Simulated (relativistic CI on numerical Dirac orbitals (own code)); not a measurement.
# Inner-shell lines of Mc79+

Computed by Dirac-Coulomb-Breit CI, separate exchange-only KLI orbitals for each configuration, model QED (radiative potential, 1s self-energy scaled to tabulated hydrogen-like ionisation energies up to Z = 110 and extrapolated), valence Slater integrals scaled by 0.85 (own radial code, finite nucleus).

CI space (outside the closed core 1s2 2s2 3s2 3p6 3d10 4s2 4p6): 2p6, 2p5 4d, 2p5 5s, 2p5 5d. Levels of other configurations are missing.

The table holds the strongest lines. The upper levels have an inner-shell vacancy. Auger decay, open to those above the ionisation limit, is not computed, and radiative decays to configurations outside the model are missing too. Absolute energies can be off by a few tenths of a per cent, and at this charge the scaling can make term splittings too narrow, so close lines can change order. LS names give the leading component, which can be well under half, for lower levels too. Brackets number the levels in order of energy.

| λ (Å) | Upper | Lower | A (s⁻¹) | gA (s⁻¹) |
| --- | --- | --- | --- | --- |
| 0.442136 | 2p5 4d 3P°_1 [4] | 2p6 1S_0 [1] | 3.37e+14 | 1.01e+15 |
| 0.438901 | 2p5 4d 1P°_1 [9] | 2p6 1S_0 [1] | 4.19e+15 | 1.26e+16 |
| 0.416185 | 2p5 5s 1P°_1 [11] | 2p6 1S_0 [1] | 1.64e+14 | 4.91e+14 |
| 0.40562 | 2p5 5d 3P°_1 [14] | 2p6 1S_0 [1] | 1.49e+14 | 4.48e+14 |
| 0.404329 | 2p5 5d 1P°_1 [19] | 2p6 1S_0 [1] | 1.92e+15 | 5.75e+15 |
| 0.305697 | 2p5 4d 3D°_1 [21] | 2p6 1S_0 [1] | 3.48e+15 | 1.04e+16 |
| 0.293104 | 2p5 5s 3P°_1 [24] | 2p6 1S_0 [1] | 4.85e+13 | 1.45e+14 |
| 0.287789 | 2p5 5d 3D°_1 [27] | 2p6 1S_0 [1] | 1.64e+15 | 4.92e+15 |

Run time: the calculation behind this took 0.33 s of wall time on one thread (processor not recorded).
